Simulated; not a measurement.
Calculated with an electronic-structure code (gas phase, PBE0-D4/def2-TZVP geometries, no zero-point term in ΔE). CCSD(T)/CBS adds triple-zeta CCSD(T) − MP2 to the extrapolated MP2 energy (def2 sets, frozen cores). Each species was taken in one conformer, which may not be the lowest.

Consider the formal exchange of groups at a C–C bond: `CCCCC(C)Cl` + `CCN` → `CCCCCCN` + `CCCl`.

```csv
species,CCSD(T)/CBS(def2) energy (Eh)
`CCCCC(C)Cl`,-695.94499
`CCN`,-135.01652
`CCCCCCN`,-292.05934
`CCCl`,-538.89655
```

**Question.** Work out ΔE.

**Answer.** ΔE = (-292.05934) + (-538.89655) − (-695.94499) − (-135.01652) = 0.00562 Eh = +14.8 kJ/mol.

Largest T1 diagnostic among the species: 0.009.

The D4 term adds +3.2 kJ/mol with B3LYP and +1.7 kJ/mol with PBE0; it sums over pairs of atoms, weighted by their polarisabilities, and B3LYP, whose exchange is more repulsive, gets the larger term. In def2-TZVPP, CCSD(T) changes the Hartree–Fock value by +5.5 kJ/mol (the triples alone add +1.4 kJ/mol) and MP2 changes it by +8.0 kJ/mol.

B3LYP here is the variant with VWN-RPA as its local correlation; programs differ in this.

Wall-clock times of runs on species here: PBE0-D4/def2-TZVP vibrational analysis (2 runs), 47 to 66 s each. They ran on 2 threads of Arm Neoverse V1 (where recorded). Some shared hosts; development build.
